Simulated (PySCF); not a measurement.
**Removing the step error of a finite difference**

System: HBeF (SMILES [BeH][F]), singlet, geometry from GFN2-xTB (such geometries of metal compounds can be far from the true shape). Level: PBE/def2-SVP, polarisability (PySCF). Sums are taken with unrounded values, so a last digit can differ.

Second differences of the energy in a field along z gave a polarisability along z of 16.450 bohr³ at step 0.02 and 16.696 bohr³ at step 0.05 (atomic units).

### Question
Extrapolate to zero step.

### Answer
The leading error of a symmetric difference goes as h², so A(h) = A0 + c h². Then c = (16.696 - (16.450))/(0.05² - 0.02²) = 117 (atomic units) and A0 = 16.450 - c × 0.02² = 16.403 bohr³. The analytic value from the same program and level is 16.411 bohr³: the smaller step missed it by 0.039, the extrapolation by -0.008.
